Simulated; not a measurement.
Reactions of `[NH]=[W](=[NH])([OH])[F]`.

Isolated molecules relaxed with PBE0-D4/def2-TZVP; ΔE leaves out vibrations. CBS: MP2 limit from def2 TZ/QZ plus the TZ coupled-cluster correction, frozen cores. This one scheme is used for every species. Functionals use def2-TZVPP. B3LYP here is the variant with VWN-RPA as its local correlation; programs differ in this. Elements past krypton have def2 core potentials. For Br, Ga, Mg, W outer-core shells are correlated without core-valence functions, which leaves a few kJ/mol of doubt a bond. Scalar relativity is left out up to krypton. One conformer a species, not always the lowest.

```
                                                                                   reaction  RPA@PBE/def2-TZVPP (eV)  r2SCAN-D4 (eV)  B3LYP-D4 (eV)  B2PLYP (eV)
                     `[NH]=[W](=[NH])([OH])[F]` + CH₃OH → `C[O][W](=[NH])(=[NH])[OH]` + H–F                     0.18            0.29           0.24         0.25
`[NH]=[W](=[NH])([OH])[F]` + `[NH2][Mg][OH]` → `[NH]=[W](=[NH])([OH])[OH]` + `[NH2][Mg][F]`                    -0.34           -0.30          -0.33        -0.33
                        `[NH]=[W](=[NH])([OH])[F]` + HCl → `[NH]=[W](=[NH])([F])[Cl]` + H₂O                    -0.29           -0.32          -0.31        -0.35
`[NH]=[W](=[NH])([OH])[F]` + `[Cl][GaH][Br]` → `[NH]=[W](=[NH])([OH])[Cl]` + `[F][GaH][Br]`                     0.20            0.28           0.26         0.20
                      `[NH]=[W](=[NH])([OH])[F]` + NH₃ → `[NH]=[W](=[NH])([NH2])[OH]` + H–F                     0.54            0.69           0.63         0.63
```

Q: Give the CCSD(T)/CBS values in the same order. (An estimate is asked.)

A: The calculation gave: 0.16, -0.35, -0.39, 0.20, 0.50 eV.

Largest T1 diagnostic: 0.020, for `[NH]=[W](=[NH])([OH])[OH]`.

Wall-clock times of runs on species here (2 to 12 atoms): PBE0-D4/def2-TZVPP single point (15 runs), 0.15 to 5.5 s each on 2 to 4 threads; r2SCAN-D4/def2-TZVPP single point (15 runs), 0.45 to 8.5 s each on 2 to 4 threads; CCSD(T)/def2-TZVPP single point (15 runs), 0.25 s to 8.8 min each on 2 to 4 threads, plus one NVIDIA H100 GPU for one of the runs; PBE0-D4/def2-TZVP vibrational analysis (15 runs), 0.8 s to 4 min each on 2 to 4 threads. They ran on various AMD EPYC and Arm Neoverse processors (where recorded). Some hosts and some GPUs were shared with other jobs. The program was a development build.
